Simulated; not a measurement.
The numbers below are computed, except where a source is named.
How relativity changes the ionisation of neutral polonium ([Hg] 6p4) to Po+ ([Hg] 6p3). Spin-unpolarised spherical Kohn-Sham, PBE, point nucleus unless stated (finite: rms radius 5.5628 fm), a radial shooting solver on a logarithmic mesh with Libxc functionals. A level marked "c x" has the speed of light scaled by that factor and shares open shells by 2j + 1; other Dirac levels either fill j = l - 1/2 first or share by 2j + 1.

level	E(Po) (hartree)	E(Po+) (hartree)	IE (eV)	HOMO	<r> HOMO (bohr)
non-rel.	-20680.2321	-20679.8902	9.302	6p	2.876
scalar-rel.	-22192.7153	-22192.3769	9.210	6p	2.823
scalar-rel., finite nucleus	-22185.4421	-22185.1036	9.212	6p	2.823
Dirac, 2j+1 shares	-22247.7496	-22247.4046	9.387	6p3/2	2.955
Dirac, low j first	-22247.8082	-22247.5067	8.205	6p3/2	2.984
Dirac, 2j+1 shares, finite nucleus	-22240.3734	-22240.0284	9.389	6p3/2	2.954
Dirac, c x 1.25	-21604.1109	-21603.7685	9.317	6p3/2	2.919
Dirac, c x 3	-20824.9413	-20824.5996	9.298	6p3/2	2.882
Dirac, c x 100	-20680.3598	-20680.0180	9.302	6p3/2	2.876

NIST Atomic Spectra Database: 8.418 eV (measured). The relativistic part of the total energy of Po is -1560 hartree (Dirac, 2j+1 shares, finite nucleus), 7.5 % of the non-relativistic value. Spin polarisation and multiplet splitting of open shells are left out at every level.

Beside tabulated values, note that relativity, absent from the non-relativistic runs, is large for the heavy elements, and spin-unpolarised runs miss the spin-polarisation part of the exchange energy of open shells, and scalar-relativistic runs lack spin-orbit coupling.

Time and hardware: 18 timed runs behind this needed 0.12 to 0.2 s of wall time each (median 0.18 s), on one thread (processor not recorded).
